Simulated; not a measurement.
Reactions of `[SiH3]C[O][AlH][SiH3]`.

Computed with an electronic-structure code on PBE0-D4/def2-TZVP structures; ΔE is electronic, products minus reactants. CCSD(T)/CBS adds triple-zeta CCSD(T) − MP2 to the extrapolated MP2 energy (def2 sets, frozen cores). This one scheme is used for every species, atoms too. Open shells (•) are unrestricted, without spin–orbit coupling. Spin–orbit coupling would lower the free atoms: a little for Al, C, O, Si. Each species was taken in one conformer, which may not be the lowest.

Task: Order these by ΔE at CCSD(T)/CBS, lowest first. (Estimate.)
A. `[SiH3]C[O][AlH][SiH3]` → Al• + C• + 9 H• + O• + 2 Si•
B. `[SiH3]C[O][AlH][SiH3]` → `[AlH2][O]C[SiH3]` + `[SiH2]`
C. `[SiH3]C[O][AlH][SiH3]` + `OBF` → `FBOC[SiH3]` + `[OH][AlH][SiH3]`
D. `[SiH3]C[O][AlH][SiH3]` + `CC(C)S` → `CC(C)S[SiH3]` + `[AlH2][O]C[SiH3]`
E. `[SiH3]C[O][AlH][SiH3]` + CH₄ → `[CH3][AlH][O]C[SiH3]` + SiH₄
F. `[SiH3]C[O][AlH][SiH3]` + `O=C[SiH](O)Cl` → `O=C[SiH](Cl)O[SiH3]` + `[AlH2][O]C[SiH3]`
G. `[SiH3]C[O][AlH][SiH3]` → `[CH3][AlH][O][SiH2][SiH3]`
H. `[SiH3]C[O][AlH][SiH3]` → `C[O][AlH][SiH2][SiH3]`

Result: G (-2.29 eV), F (-0.99 eV), D (-0.50 eV), H (-0.30 eV), C (-0.05 eV), E (+0.09 eV), B (+2.53 eV), A (+46.28 eV).

Largest T1 diagnostic: 0.018, for Al•.

Wall-clock times of runs on species here: PBE0-D4/def2-TZVP vibrational analysis (9 runs), 0.9 s to 3.6 min each. They ran on 2 to 4 threads of various AMD EPYC, Arm Neoverse and Intel Xeon processors (where recorded). Some shared hosts; development build.
